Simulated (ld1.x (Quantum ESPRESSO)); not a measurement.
Cs (Z = 55): ultrasoft pseudisation with LDA (PZ), fully relativistic reference atom.

* Element: caesium
* Generator: ld1.x (Quantum ESPRESSO) 7.5
* Type: ultrasoft
* Functional: LDA (PZ)
* Relativity: fully relativistic
* Frozen core: [Kr] 4d10
* Valence charge: 9
* Reference configuration: 5s2 5p6 5d0 6s1 6p0
* Partial waves: 5s (bound): rcut 2.45, rcutus 3.20 bohr; 6s (bound): rcut 2.45, rcutus 3.20 bohr; 5p (bound): rcut 2.90, rcutus 3.35 bohr; 6p (bound, empty): rcut 2.90, rcutus 3.35 bohr; 5d (bound, empty): rcut 4.15, rcutus 4.60 bohr; 5d channel at 2.05 Ry: rcut 4.15, rcutus 4.60 bohr
* Local potential: all-electron potential smoothed inside 2.90 bohr (lloc = -1)
* Core correction: a·sin(br)/r model core inside 3.10 bohr
* Augmentation charge: PSQ, radius 2.15 bohr

Open shells are filled in proportion to 2j + 1 (rel_dist='average').

**Question.** Is the overlap operator S = 1 + Σ q|β⟩⟨β| positive definite (Bessel basis up to 400 Ry)?

**Answer.** No: its lowest eigenvalue is -2.579, in the p1/2 channel, so the generalised eigenproblem breaks down once the basis is large enough.

Test run stopped at test 1 of 7 (negative rho).

The ghost test of this file was not conclusive. Its overlap operator is not positive definite in a basis up to 400 Ry (lowest eigenvalue p1/2 -2.58, p3/2 -0.76), so the file is unfit for use: the generalised eigenproblem breaks down once the basis is large enough, and its test numbers describe a broken file.

Cost: the calculation behind this took 1.6 s of wall time on one thread (processor not recorded).
